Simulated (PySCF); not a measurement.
**Po⁷⁰⁺: ionisation energy**

Po⁷⁰⁺ [Ne] 3s2 3p2 [3p1/2^2, M_J = 0] → Po⁷¹⁺ [Ne] 3s2 3p1 [3p1/2^1, M_J = 1/2], as a difference of total energies. Calculation: PySCF 2.14, in an even-tempered Gaussian basis (17 s from 25 bohr⁻², ratio 2.4; 14 p from 33 bohr⁻², ratio 2.4; 4 d from 110 bohr⁻², ratio 2.6; 4 f from 160 bohr⁻², ratio 2.6); the two-component X2C-1e Hamiltonian. Correlated levels: 1s2 frozen; the 44 highest virtual spinors dropped. "Screened" scales the spin-orbit matrix elements by Boettger's factors to mimic the two-electron term; Breit and QED terms are absent.

```tsv
method	ionisation energy (eV)
GHF (spin-free)	8598.1
GMP2 (spin-free)	8599.1
GHF (screened spin-orbit)	9063.3
GMP2 (screened spin-orbit)	9065.2
```

Breit and QED terms and the two-electron picture change are absent.

The spin-free rows relax to the high-spin LS determinant and lack the spin-orbit shift.

The labels give the starting determinants; with spin-orbit coupling the two ends relaxed to ⟨J²⟩ = 0.00, ⟨L²⟩ = 1.37, ⟨S²⟩ = 1.37 and ⟨J²⟩ = 0.75, ⟨L²⟩ = 2.05, ⟨S²⟩ = 0.80.

For comparison: 9050 ± 60 eV (theoretical estimate listed by NIST; NIST Atomic Spectra Database, ionization energies).
